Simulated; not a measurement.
One change: `N=CBN` becomes `N=CB[SiH3]`.

PBE0-D4/def2-TZVP geometries, multiplicity 1. Each molecule was computed in one conformer, which needn't be the lowest.

| property | `N=CBN` |
| --- | --- |
| size of the dipole moment (PBE/def2-TZVPP) / D | 3.48 |
| size of the dipole moment (B3LYP/def2-TZVPP) / D | 3.47 |
| ideal-gas entropy at 298 K and 1 bar (rigid rotor, harmonic PBE0-D4/def2-TZVP) / J/(mol·K) | 291 |
| LUMO energy (ωB97M-V/def2-TZVPP) / eV | 1.01 |
| HOMO energy (B3LYP/def2-TZVPP) / eV | -6.97 |
| HOMO–LUMO gap (B3LYP/def2-TZVPP) / eV | 5.56 |

Q: Give the same properties after the change, and the shifts. (Estimate.)

A: the program gave:
```json
{"property": "size of the dipole moment (PBE/def2-TZVPP) / D", "`N=CB[SiH3]`": "1.75", "shift": "-1.73"}
{"property": "size of the dipole moment (B3LYP/def2-TZVPP) / D", "`N=CB[SiH3]`": "1.83", "shift": "-1.64"}
{"property": "ideal-gas entropy at 298 K and 1 bar (rigid rotor, harmonic PBE0-D4/def2-TZVP) / J/(mol·K)", "`N=CB[SiH3]`": "339", "shift": "48"}
{"property": "LUMO energy (ωB97M-V/def2-TZVPP) / eV", "`N=CB[SiH3]`": "-0.57", "shift": "-1.58"}
{"property": "HOMO energy (B3LYP/def2-TZVPP) / eV", "`N=CB[SiH3]`": "-7.40", "shift": "-0.43"}
{"property": "HOMO–LUMO gap (B3LYP/def2-TZVPP) / eV", "`N=CB[SiH3]`": "4.61", "shift": "-0.95"}
```

With PBE0 the HOMO falls by 0.44 eV and the LUMO falls by 1.42 eV, so the gap narrows by about 0.98 eV. PBE moves the HOMO by -0.48 eV and ωB97M-V by -0.39 eV. The zero-point energy changes by -12.1 kJ/mol with +3 modes. Dipoles are sizes alone; their direction can turn. Modes under 60 cm⁻¹, often nearly free rotors, make the harmonic entropy too high.

B3LYP here is the variant with VWN-RPA as its local correlation; programs differ in this.

Positive LUMOs are unbound, so they and the gaps depend on the basis.

Wall-clock times of runs on species here (9 to 10 atoms): PBE0-D4/def2-TZVPP single point (2 runs), 2.7 to 5.5 s each; B97M-V/def2-TZVPP single point (2 runs), 9 to 19 s each; wB97M-V/def2-TZVPP single point (2 runs), 10 to 24 s each; PBE0-D4/def2-TZVP relaxation (2 runs), 17 s to 2.4 min each; PBE0-D4/def2-TZVP vibrational analysis (2 runs), 1.7 to 4 min each. They ran on 2 threads of Arm Neoverse N1 or Arm Neoverse V1. The hosts were shared, and the program was a development build.
